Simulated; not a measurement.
Values are calculated unless marked as measured or tabulated.
All-electron atom: Ga30+ in 1s1 (the NIST ground configuration).

Level of theory: Dirac Kohn-Sham, relativistic LDA (MacDonald-Vosko exchange, VWN5 correlation), spin-unpolarised, spherical densities, finite nucleus; Fermi nuclear charge, rms radius 3.9973 fm (a radial shooting solver on a logarithmic mesh with Libxc functionals).

Energy parts (hartree):
total: -483.49440
kinetic: 495.62143
electron-nucleus: -982.41678
Hartree: 9.82889
exchange-correlation: -6.52794

Orbitals (lengths in bohr, moments of r in powers of bohr; r(90%) holds 90 % of the orbital's charge):
\begin{tabular}{lrrrrr}
orbital & occ. & eigenvalue (hartree) & <r^4> & r(90%) & <1/r> \\ \hline
1s1/2 & 1 & -475.6206 & 0.00002374 & 0.0852 & 31.69 \\
2s1/2 & 0 & -116.7906 & 0.003103 & 0.294 & 7.889 \\
2p1/2 & 0 & -116.1625 & 0.001824 & 0.258 & 7.878 \\
2p3/2 & 0 & -114.6548 & 0.001928 & 0.262 & 7.676 \\
\end{tabular}

The highest occupied level is 1s1/2 at -12942.3 eV. The electron density at the nucleus is 1.293e+04 e/bohr^3. The density falls to 0.001 e/bohr^3 at r = 0.26 bohr. For comparison, the ionisation energy in NIST's Atomic Spectra Database is 13239.5 eV (theoretical). In exact Kohn-Sham theory the highest level is minus the ionisation energy, but local and semilocal functionals leave it too shallow, through self-interaction and a potential that decays too fast; potentials with the right tail come closer.

Beside tabulated values, note that spin-unpolarised runs miss the spin-polarisation part of the exchange energy of open shells.

Time and hardware: the run behind this took 0.02 s of wall time on one thread (processor not recorded).
